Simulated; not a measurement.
Reactions of `CO[SiH](C)Cl`.

Gas-phase electronic energies from the program, PBE0-D4/def2-TZVP geometries. CBS: MP2 limit from def2 TZ/QZ plus the TZ coupled-cluster correction, frozen cores. This one scheme is used for every species. DFT in def2-TZVPP. B3LYP here is the variant with VWN-RPA as its local correlation; programs differ in this. One conformer a species, not always the lowest.

```tsv
reaction	B3LYP-D4 (eV)	B2PLYP (eV)	CCSD(T)/CBS(def2) (eV)
`CO[SiH](C)Cl` + `CN1BC1` → `CCN1BC1` + `C[SiH](O)Cl`	-0.55	-0.60	-0.65
`CO[SiH](C)Cl` + `CNCO` → `CN(C)CO` + `C[SiH](O)Cl`	-0.31	-0.35	-0.39
`CO[SiH](C)Cl` + `C[SiH](O)[SiH3]` → `CO[SiH](C)[SiH3]` + `CO[SiH2]Cl`	1.03	1.06	1.11
`CO[SiH](C)Cl` + SiH₄ → `CO[SiH](C)[SiH3]` + HCl	1.27	1.33	1.29
`CO[SiH](C)Cl` + H–F → `CO[SiH](C)F` + HCl	-0.49	-0.54	-0.45
`CO[SiH](C)Cl` + `O[SiH3]` → `CO[SiH](Cl)O[SiH3]` + CH₄	-1.40	-1.38	-1.36
`CO[SiH](C)Cl` + NH₃ → `CO[SiH](N)Cl` + CH₄	-0.68	-0.70	-0.66
`CO[SiH](C)Cl` + H–F → `C[SiH](F)Cl` + CH₃OH	-0.39	-0.44	-0.36
`CO[SiH](C)Cl` + NH₃ → `C[SiH](N)Cl` + CH₃OH	0.48	0.46	0.47
`CO[SiH](C)Cl` + `C#COC` → `CC#COC` + `CO[SiH2]Cl`	0.36	0.35	0.41
```

Largest T1 diagnostic: 0.013, for `CN1BC1`.

Wall-clock times of runs on species here: PBE0-D4/def2-TZVP vibrational analysis (18 runs), 1.2 s to 3.4 min each. They ran on 2 to 4 threads of various AMD EPYC, Arm Neoverse and Intel Xeon processors (where recorded), plus one NVIDIA H100 GPU for one of the runs. Some shared hosts and GPUs; development build.
